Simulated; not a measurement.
Species: the gallium ion Ga+. Configuration: [Ar] 3d10 4s2.

Method: scalar-relativistic Kohn-Sham, TASK exchange with Perdew-Wang LDA correlation, spin-polarised, spherical densities, finite nucleus; meta-GGA in the generalised Kohn-Sham scheme; Fermi nuclear charge, rms radius 3.9973 fm; computed with a radial shooting solver on a logarithmic mesh with Libxc functionals.

Energy parts (hartree):
part                       energy
total                 -1943.39484
kinetic                1975.82577
electron-nucleus      -4675.34021
Hartree                 831.05338
exchange-correlation    -74.93378

Orbitals (lengths in bohr, moments of r in powers of bohr; r(90%) holds 90 % of the orbital's charge):
orbital  occ.  eigenvalue (hartree)   <1/r>  r(90%)
1s          2             -377.3982   31.27  0.0870
2s          2             -47.20154   6.852   0.338
2p          6             -41.10199   6.711   0.312
3s          2              -5.96318   2.182   0.981
3p          6              -4.09633   2.028    1.05
3d         10              -1.04500   1.659    1.37
4s          2              -0.62674  0.5956    3.29

The highest occupied level is 4s at -17.054 eV. For comparison, the ionisation energy in NIST's Atomic Spectra Database is 20.515 eV (measured). In exact Kohn-Sham theory the highest level is minus the ionisation energy, but local and semilocal functionals leave it too shallow, through self-interaction and a potential that decays too fast; potentials with the right tail come closer. The density falls to 0.001 e/bohr^3 at r = 3.72 bohr. The electron density at the nucleus is 2.856e+04 e/bohr^3 (large components only).

Empty levels of this run are not shown, since the potential may be unsettled where no density lies.

Time and hardware: the calculation behind this took 0.27 s of wall time on one thread of Arm Neoverse N1. The host was shared with other jobs.
